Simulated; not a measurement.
In(NHMe2)Me3 (C5H16InN). Total charge 0; singlet. Geometry PBE-D4/def2-SVP, basis def2-TZVP.

```csv
run,HOMO (eV),LUMO (eV)
A,-6.62,0.67
B,-5.32,-0.49
C,-5.53,0.06
D,-9.14,2.34
E,-6.46,0.32
F,-5.97,0.31
```

In the def2 sets In takes a core potential; there is no spin–orbit coupling.

Q: The runs used HF, PBE, PBE0, r2SCAN, r2SCAN0, r2SCANh. Estimate which is which.

A: A r2SCAN0 (25 % exact exchange); B PBE (0 % exact exchange); C r2SCAN (0 % exact exchange); D HF (100 % exact exchange); E PBE0 (25 % exact exchange); F r2SCANh (10 % exact exchange). Exact exchange lowers occupied and raises empty levels; among semilocal functionals meta-GGAs tend to open the gap a little, and such runs are hard to tell apart. The gap grows from 4.83 eV (PBE) to 11.48 eV (HF).

Cost: 6 timed runs behind this (inputs of 23 atoms) took 1.5 to 3.2 s of wall time each (median 2.4 s), on one NVIDIA H100 GPU, with 2 threads of AMD EPYC 7R13. The hosts and some GPUs were shared, and the program was a development build.
